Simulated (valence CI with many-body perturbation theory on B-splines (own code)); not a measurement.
Energy levels of Rn79+

Computed by valence CI with perturbative core correlation (CI+MBPT): five valence electrons over a frozen Dirac-Fock core [He], a basis of 11 s, 11 p, 10 d, 8 f, 5 g, 2 h functions for each j, with the one-electron correlation potential Σ1, the two-electron term Σ2, the three-electron term Σ3, Breit, model QED; selected CI, second order for the rest, scaled by the run's own slope (own B-spline code, finite nucleus).

The last digits are not significant, and no measured levels were compared; by estimate large intervals hold to a few tenths of a per cent, small ones and those within an open d or f shell to about a per cent. Among the levels kept, up to 7900 cm⁻¹ of a level comes from second order outside the variational space, and about a tenth of that is noise between levels of different J, which matters for small intervals.

Levels 181 to 210 of 210, with energies above the lowest level, (2s^2 2p1/2^2 2p3/2) J=3/2. "Leading %" is the weight of the configuration and term that name the level; weights of strongly mixed levels are sums over their largest components and can fall short. In the jj column 3d3/2^4 stands for four electrons in 3d with j = 3/2. Lifetimes count E1, E2, E3, M1 and M2 decay at the calculated energies, and are blank where another channel may lead or the interval is too uncertain; long ones can be off by a factor of two.

| No. | Configuration | Term | J | E (Ry) | Leading % | Lifetime | g | Leading jj |
| --- | --- | --- | --- | --- | --- | --- | --- | --- |
| 181 | 2s.2p3.3d | 4G° | 11/2 | 1417.6 | 100 | 84.0 fs | 1.233 | 2s 2p1/2 2p3/2^2 3d5/2 (100 %) |
| 182 | 2s.2p3.3d | 4F° | 9/2 | 1418.0 | 69 | 42.8 fs | 1.228 | 2s 2p1/2 2p3/2^2 3d5/2 (100 %) |
| 183 | 2s.2p3.3d | 4D° | 5/2 | 1418.1 | 45 | 322 as | 1.301 | 2s 2p1/2 2p3/2^2 3d5/2 (97 %) |
| 184 | 2s.2p3.3d | 4D° | 3/2 | 1418.6 | 45 | 291 as | 1.200 | 2s 2p1/2 2p3/2^2 3d5/2 (98 %) |
| 185 | 2s.2p3.3d | 2S° | 1/2 | 1420.7 | 50 | 457 as | 1.490 | 2s 2p1/2 2p3/2^2 3d5/2 (94 %) |
| 186 | 2s.2p3.3d | 2F° | 7/2 | 1420.8 | 51 | 428 as | 1.173 | 2s 2p1/2 2p3/2^2 3d5/2 (98 %) |
| 187 | 2s.2p3.3d | 2P° | 3/2 | 1421.4 | 55 | 330 as | 1.336 | 2s 2p1/2 2p3/2^2 3d5/2 (98 %) |
| 188 | 2s.2p3.3d | 2D° | 5/2 | 1421.9 | 52 | 273 as | 1.193 | 2s 2p1/2 2p3/2^2 3d5/2 (98 %) |
| 189 | 2s2.2p2.5p | 2P° | 3/2 | 1425.1 | 36 | 11.1 fs | 1.327 | 2s^2 2p1/2^2 5p3/2 (100 %) |
| 190 | 2s.2p3.3d | 4P° | 5/2 | 1425.5 | 31 | 702 as | 1.282 | 2s 2p1/2 2p3/2^2 3d5/2 (100 %) |
| 191 | 2s2.2p2.5d | 2D | 3/2 | 1426.6 | 44 | 3.74 fs | 0.792 | 2s^2 2p1/2^2 5d3/2 (100 %) |
| 192 | 2s.2p3.3d | 4D° | 7/2 | 1426.6 | 52 | 6.47 fs | 1.226 | 2s 2p1/2 2p3/2^2 3d5/2 (98 %) |
| 193 | 2s.2p3.3d | 4D° | 5/2 | 1427.1 | 37 | 776 as | 1.259 | 2s 2p1/2 2p3/2^2 3d5/2 (99 %) |
| 194 | 2s.2p3.3d | 2G° | 9/2 | 1427.3 | 81 | 9.38 fs | 1.108 | 2s 2p1/2 2p3/2^2 3d5/2 (100 %) |
| 195 | 2s.2p3.3d | 2F° | 7/2 | 1427.7 | 57 | 2.38 fs | 1.135 | 2s 2p1/2 2p3/2^2 3d5/2 (100 %) |
| 196 | 2s.2p3.3d | 2F° | 7/2 | 1428.2 | 48 | 359 as | 1.188 | 2s 2p1/2 2p3/2^2 3d5/2 (100 %) |
| 197 | 2s.2p3.3d | 2D° | 3/2 | 1428.7 | 49 | 328 as | 0.988 | 2s 2p1/2 2p3/2^2 3d5/2 (99 %) |
| 198 | 2s.2p3.3d | 2F° | 5/2 | 1428.9 | 39 | 1.10 fs | 1.092 | 2s 2p1/2 2p3/2^2 3d5/2 (100 %) |
| 199 | 2s.2p3.3d | 2P° | 3/2 | 1429.0 | 36 | 1.76 fs | 1.154 | 2s 2p1/2 2p3/2^2 3d5/2 (98 %) |
| 200 | 2s.2p3.3d | 2S° | 1/2 | 1429.1 | 47 | 301 as | 1.310 | 2s 2p1/2 2p3/2^2 3d5/2 (99 %) |
| 201 | 2s.2p3.3d | 2P° | 3/2 | 1430.0 | 36 | 195 as | 1.228 | 2s 2p1/2 2p3/2^2 3d5/2 (99 %) |
| 202 | 2s2.2p2.5d | 2D | 5/2 | 1430.1 | 37 | 1.59 fs | 1.193 | 2s^2 2p1/2^2 5d5/2 (100 %) |
| 203 | 2s.2p3.3d | 2D° | 5/2 | 1430.1 | 44 | 204 as | 1.054 | 2s 2p1/2 2p3/2^2 3d5/2 (99 %) |
| 204 | 2s2.2p2.5f | 2F° | 5/2 | 1430.8 | 42 | 3.17 fs | 0.850 | 2s^2 2p1/2^2 5f5/2 (100 %) |
| 205 | 2s2.2p2.5f | 2F° | 7/2 | 1432.4 | 38 | 3.24 fs | 1.136 | 2s^2 2p1/2^2 5f7/2 (100 %) |
| 206 | 2s2.2p2.5g | 2G | 7/2 | 1432.5 | 42 | 5.55 fs | 0.882 | 2s^2 2p1/2^2 5g7/2 (100 %) |
| 207 | 2s2.2p2.5g | 2G | 9/2 | 1433.4 | 38 | 5.66 fs | 1.105 | 2s^2 2p1/2^2 5g9/2 (100 %) |
| 208 | 2p4.3p | 4D° | 7/2 | 1434.4 | 65 | 1.40 fs | 1.297 | 2p1/2^2 2p3/2^2 3p3/2 (97 %) |
| 209 | 2p4.3p | 2D° | 5/2 | 1434.4 | 50 | 1.33 fs | 1.294 | 2p1/2^2 2p3/2^2 3p3/2 (97 %) |
| 210 | 2p4.3p | 2P° | 1/2 | 1434.5 | 50 | 1.26 fs | 1.255 | 2p1/2^2 2p3/2^2 3p3/2 (98 %) |

Cost: a run of the calculation behind this took 2.1 min on one thread of Arm Neoverse V2. The host was shared with other jobs.
